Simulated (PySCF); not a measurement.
A survey of ²⁹Si NMR shifts

Theory: σ from GIAO-PBE0/pcSseg-1, geometry from GFN2-xTB, in PySCF 2.14 (rapidly exchanging positions averaged, non-relativistic, one conformer, no solvent).

Shieldings were converted by a linear fit to measured shifts: ²⁹Si: δ = 279.94 − 0.822σ (rms 8.9 ppm, 72 shifts, 25.8 ppm with the 6 outliers that the fit left out vs TMS, solution or neat liquid). A few per cent of atoms miss by over 2 rms, more outside the fitted compound classes.

(1) Give the ²⁹Si shifts of `F/C=C\[SiH2]CS[SiH3]`, `F[C@@]1([SiH3])C[SiH2]CS1`, `C=CO[Si@](O)([SiH3])C[SiH3]`, `C[SiH2]CC(=O)O[SiH2][SiH3]`.

(2) Order these by ²⁹Si shift, lowest first.
A. CC(C)c1nnncc1[SiH3]
B. CC[SiH]1CSC1
C. C[Si](C)(C)c1cnncn1
D. S[SiH2]NC1CC1
E. [H]/N=C\CCS[SiH3]

Answers

(1) 
| compound | environment | δ (ppm) |
| --- | --- | --- |
| [F:1]/[CH:2]=[CH:3]\[SiH2:4][CH2:5][S:6][SiH3:7] | Si7: silicon bonded to S, 3 H | -46.3 |
| [F:1]/[CH:2]=[CH:3]\[SiH2:4][CH2:5][S:6][SiH3:7] | Si4: silicon bonded to 2 C, 2 H | -51.4 |
| [F:1][C@@:2]1([SiH3:3])[CH2:4][SiH2:5][CH2:6][S:7]1 | Si5: silicon bonded to 2 C, 2 H, in a 5-membered ring | -25.0 |
| [F:1][C@@:2]1([SiH3:3])[CH2:4][SiH2:5][CH2:6][S:7]1 | Si3: silicon bonded to C, 3 H | -58.5 |
| [CH2:1]=[CH:2][O:3][Si@:4]([OH:5])([SiH3:6])[CH2:7][SiH3:8] | Si4: silicon bonded to C, 2 O, Si | -11.7 |
| [CH2:1]=[CH:2][O:3][Si@:4]([OH:5])([SiH3:6])[CH2:7][SiH3:8] | Si8: silicon bonded to C, 3 H | -73.3 |
| [CH2:1]=[CH:2][O:3][Si@:4]([OH:5])([SiH3:6])[CH2:7][SiH3:8] | Si6: silicon bonded to Si, 3 H | -107.8 |
| [CH3:1][SiH2:2][CH2:3][C:4](=[O:5])[O:6][SiH2:7][SiH3:8] | Si7: silicon bonded to O, Si, 2 H | -30.2 |
| [CH3:1][SiH2:2][CH2:3][C:4](=[O:5])[O:6][SiH2:7][SiH3:8] | Si2: silicon bonded to 2 C, 2 H | -37.7 |
| [CH3:1][SiH2:2][CH2:3][C:4](=[O:5])[O:6][SiH2:7][SiH3:8] | Si8: silicon bonded to Si, 3 H | -106.4 |

(2) A (-68.8 ppm, silicon bonded to C, 3 H), E (-52.3 ppm, silicon bonded to S, 3 H), D (-34.8 ppm, silicon bonded to N, S, 2 H), C (-9.2 ppm, silicon bonded to 4 C), B (0.4 ppm, silicon bonded to 3 C, H, in a 4-membered ring).

Cost: 9 timed runs behind this (PBE0/pcSseg-1 NMR shielding; inputs of 15 to 21 atoms) needed 29 s to 2.3 min of wall time each (median 61 s), on one thread of various AMD EPYC, Arm Neoverse and Intel Xeon processors (where recorded). Some hosts were shared with other jobs.
